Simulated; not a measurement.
Total energies of GaH2(NCS) (CH₂GaNS) from the program at r2SCAN-D4/def2-TZVP, gas phase (1 Eh = 27.2114 eV = 2625.5 kJ/mol). The reference geometry is relaxed at PBE0-D4/def2-SVP.

| state | geometry | energy (Eh) |
| --- | --- | --- |
| charge 0 singlet | reference | -2417.08015 |
| charge 1 doublet | reference | -2416.74543 |
| free Ga atom (doublet) | – | -1924.78964 |
| free H atom (doublet) | – | -0.49993 |
| free N atom (quartet) | – | -54.58101 |
| free C atom (triplet) | – | -37.83292 |
| free S atom (triplet) | – | -398.08366 |

**Question.** Work out the vertical ionisation energy to the doublet.

**Answer.** E(charge 1 doublet) − E(charge 0 singlet) = -2416.74543 − (-2417.08015) = 0.33472 Eh = 9.11 eV. For comparison, −ε of the highest occupied level is 6.27 eV at this level, 2.84 eV less.

**Question.** What is the binding energy per atom against free atoms?

**Answer.** Atoms: 1 × (-1924.78964) + 2 × (-0.49993) + 1 × (-54.58101) + 1 × (-37.83292) + 1 × (-398.08366) = -2416.28709 Eh. Binding: -2416.28709 − (-2417.08015) = 0.79306 Eh = 21.58 eV, or 3.60 eV for each of 6 atoms (no zero-point energy, no counterpoise term).

Of two timed runs behind this (r2SCAN-D4/def2-TZVP single point; inputs of 6 atoms), the shorter needed 1.6 s of wall time and the longer 2.7 s, on 4 threads of Intel Xeon Platinum 8488C. Launch command: `dft run in.yaml --threads 4 --pin off --events-out ev --progress --plain --max-ram 3916MiB`. The hosts were shared, so the times are rough. The program was a development build.
